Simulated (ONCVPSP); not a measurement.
**Cu ONCV: all-electron and pseudo phase curves**

* Element: Cu
* Generator: ONCVPSP 4.0.1
* Type: optimised norm-conserving Vanderbilt (ONCV)
* Functional: PBEsol
* Relativity: scalar-relativistic
* Frozen core: [Ne]
* Valence charge: 19
* Reference configuration: 3s2 3p6 3d10 4s1
* Partial waves: 3s+4s: rc 1.30 bohr, ncon 4, nbas 9, qcut 11.5 1/bohr, 2 projectors; 3p: rc 1.00 bohr, ncon 3, nbas 5, qcut 14.4 1/bohr, 3 projectors, debl 4 Ha; 3d: rc 1.00 bohr, ncon 4, nbas 9, qcut 18.6 1/bohr, local
* Local potential: the d channel
* Core correction: Teter function fitted to the true core (icmod 2), fcfact 0.6

The phase is arctan(r·R′/R) of the radial function R(r), unwrapped; energies in Ha, scanned from -6 to 5 Ha. A pole is an energy at which the radial function vanishes at the test radius. The pseudo phase is shifted by a multiple of π to meet the all-electron one at the reference energy, and phase errors are pseudo minus all-electron; the curves can meet again beyond the range given. Levels narrower than the energy grid can be missing from the lists of poles.

```json
{"channel": "s", "radius (bohr)": "1.32", "reference energy (Ha)": "-0.17", "poles, all-electron": "-3.80", "poles, pseudo": "-3.80", "unbroken range about the reference energy with phases within 0.05 rad": "the whole range", "phase error 1 Ha above the reference energy (rad)": "-0.000"}
{"channel": "p", "radius (bohr)": "1.01", "reference energy (Ha)": "-2.65", "poles, all-electron": "-0.48", "poles, pseudo": "-0.48", "unbroken range about the reference energy with phases within 0.05 rad": "the whole range", "phase error 1 Ha above the reference energy (rad)": "-0.000"}
{"channel": "d", "radius (bohr)": "1.01", "reference energy (Ha)": "-0.19", "poles, all-electron": "1.93", "poles, pseudo": "2.03", "unbroken range about the reference energy with phases within 0.05 rad": "below 4.2", "phase error 1 Ha above the reference energy (rad)": "+0.004"}
```

Phases in the s channel:

```
E (Ha)  all-electron  pseudo
 -5.96         1.111   1.111
 -5.40         0.936   0.936
 -4.84         0.203   0.203
 -4.28        -1.262  -1.262
 -3.72        -1.597  -1.597
 -3.16        -1.724  -1.724
 -2.60        -1.804  -1.804
 -2.04        -1.874  -1.874
 -1.48        -1.949  -1.949
 -0.92        -2.041  -2.041
 -0.36        -2.167  -2.167
  0.20        -2.358  -2.358
  0.76        -2.665  -2.666
  1.32        -3.126  -3.126
  1.88        -3.620  -3.620
  2.44        -3.975  -3.975
  3.00        -4.193  -4.194
  3.56        -4.330  -4.331
  4.12        -4.422  -4.423
  4.68        -4.488  -4.489
```

The ONCVPSP run behind this took 3.4 s on one thread (processor not recorded).
